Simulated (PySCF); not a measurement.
A series of related compounds: `c1c(P(=O)(O)O)scc1`, C$_{4}$H$_{5}$O$_{3}$PS; `Cc1ccc(P(=O)(O)O)cc1`, C$_{7}$H$_{9}$O$_{3}$P; `c1cc(P(=O)(O)O)cs1`, C$_{4}$H$_{5}$O$_{3}$PS; SMILES P(=O)(O)(O)c1ccncc1, C$_{5}$H$_{6}$NO$_{3}$P; `OP(=O)(O)c1ccc(Cl)cc1`, C$_{6}$H$_{6}$ClO$_{3}$P; `InChI=1S/C5H6NO3P/c7-10(8,9)5-2-1-3-6-4-5/h1-4H,(H2,7,8,9)`; `Cc1cccc(P(=O)(O)O)c1`, C$_{7}$H$_{9}$O$_{3}$P; `O=P(O)(O)c1ccccc1F`, C$_{6}$H$_{6}$FO$_{3}$P; `O=P(O)(O)c1cccc(F)c1`, C$_{6}$H$_{6}$FO$_{3}$P; `c1c(P(=O)(O)O)nccc1`, C$_{5}$H$_{6}$NO$_{3}$P; `Cc1ccccc1P(=O)(O)O`, C$_{7}$H$_{9}$O$_{3}$P; SMILES O=P(O)(O)c1ccc(F)cc1, C$_{6}$H$_{6}$FO$_{3}$P.

PySCF 2.14 calculation with GFN2-xTB structure and NMR shieldings at PBE0/pcSseg-1/GIAO; no solvent model, relativity neglected, one computed conformer, fast rotation and ring inversion assumed for equivalent nuclei.

Referencing at the same level of theory: H3PO4 for 31P (σ = 318.38 ppm).

Q: How does the 31P shift change along the series?

A: 
```
             compound                           change  δ (ppm)  HOMO–LUMO gap (eV)
     O=P(O)(O)c1cccs1  4-pyridyl replaced by 2-thienyl      0.3                6.24
 Cc1ccc(P(=O)(O)O)cc1    4-pyridyl replaced by p-tolyl     20.4                6.61
     O=P(O)(O)c1ccsc1  4-pyridyl replaced by 3-thienyl     13.8                6.53
    O=P(O)(O)c1ccncc1                             base      7.6                6.17
O=P(O)(O)c1ccc(Cl)cc1   4-pyridyl replaced by 4-ClC6H4     18.8                6.36
    O=P(O)(O)c1cccnc1  4-pyridyl replaced by 3-pyridyl     17.3                6.31
 Cc1cccc(P(=O)(O)O)c1    4-pyridyl replaced by m-tolyl     20.3                6.50
   O=P(O)(O)c1ccccc1F    4-pyridyl replaced by 2-FC6H4      0.3                6.53
 O=P(O)(O)c1cccc(F)c1    4-pyridyl replaced by 3-FC6H4     17.6                6.44
    O=P(O)(O)c1ccccn1  4-pyridyl replaced by 2-pyridyl      4.1                6.47
   Cc1ccccc1P(=O)(O)O    4-pyridyl replaced by o-tolyl     24.9                6.50
 O=P(O)(O)c1ccc(F)cc1    4-pyridyl replaced by 4-FC6H4     18.7                6.74
```

Cost: 12 timed runs behind this (PBE0/pcSseg-1 NMR shielding; inputs of 14 to 20 atoms) took 28 s to 3 min of wall time each (median 46 s), on one thread of various Arm Neoverse and Intel Xeon processors (where recorded). Some hosts were shared with other jobs.
